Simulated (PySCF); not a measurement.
Constitutional and geometric isomers with formula CH6Si3. All species are isolated molecules in the gas phase. One relaxed conformer stands for each flexible species; it need not be the lowest. Strings in code marks are SMILES.

A: `C=[Si]1[SiH2][SiH2]1`
B: `C1[SiH]=[SiH][SiH2]1`
C: `[SiH2]=C1[SiH2][SiH2]1`
D: `C[SiH]1[SiH]=[SiH]1`
E: `[SiH2]=C=[SiH][SiH3]`
F: `C[Si]1[SiH2][SiH]=1`

Q: Order them by dipole moment (lowest first) at the level ωB97X-D3(BJ)/def2-TZVP // PBE0-D3(BJ)/def2-TZVP (PySCF 2.14.0).

A: E (0.37 D), D (0.59 D), B (0.72 D), A (0.82 D), F (1.89 D), C (2.05 D)
